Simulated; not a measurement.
**Worked example: the step energy**

An elementary step of CH5BCl2, singlet (CH₃BCl₂ ([CH3][B]([Cl])[Cl]) + H₂ → BHCl₂ ([Cl][BH][Cl]) + CH₄; B–C, H–H broken or loosened, B–H, C–H formed or tightened). “Start” and “end” are the PBE0-D4/def2-TZVP structures reached by relaxing down either side of its saddle point, with the molecules still in contact.

Basis: def2-TZVPP and def2-QZVPP; cores frozen in the correlated methods.

Energies in eV:

| quantity | end | start |
| --- | --- | --- |
| Hartree–Fock, triple zeta (X = 3) | -26792.01882 | -26791.67332 |
| Hartree–Fock, quadruple zeta (X = 4) | -26792.79819 | -26792.45296 |
| MP2 correlation, X = 3 | -18.44254 | -18.65063 |
| MP2 correlation, X = 4 | -20.00430 | -20.22752 |
| CCSD(T) correlation, X = 3 | -20.80314 | -20.96140 |

Work out the step energy at the basis limit: extrapolate Hartree–Fock as E(X) = E∞ + A exp(−7.88 √X) and the MP2 correlation as E(X) = E∞ + B X^−2.97 (the exponents that Neese and Valeev fitted for def2-TZVPP and QZVPP), then add CCSD(T) − MP2 in triple zeta.

Each step is linear, so take the differences first (end − start): Hartree–Fock -0.34550 (X = 3) and -0.34523 (X = 4); MP2 correlation 0.20809 and 0.22322; CCSD(T) correlation 0.15826.
Two points give E∞ = E(4) + w [E(4) − E(3)], with w = 1/(exp(7.88 (2 − √3)) − 1) = 0.1377 for Hartree–Fock and w = 1/((4/3)^2.97 − 1) = 0.7407 for the correlation.
Hartree–Fock: -0.34523 + 0.1377 × 0.00027 = -0.3452 eV.
MP2 correlation: 0.22322 + 0.7407 × 0.01513 = 0.2344 eV.
CCSD(T) − MP2: 0.15826 − 0.20809 = -0.0498 eV.
Sum: -0.3452 + 0.2344 + (-0.0498) = -0.1606 eV, or -3.70 kcal/mol. Plain CCSD(T) in triple zeta gives -0.1872 eV, so the larger basis shifts the result by 0.0266 eV.

T1 diagnostic: at most 0.011.

Labels in which every atom is bracketed show which atoms are joined, not bond orders.

For scale, one of the runs: CCSD(T)/def2-TZVPP, 216 basis functions, launched by `dft run in.yaml --threads 4 --pin off --events-out ev --progress --plain --max-ram 9574MiB`. Time: 73 s of wall clock on 4 CPU threads of an Intel Xeon; the host was shared. Peak host memory: 3.1 GiB.
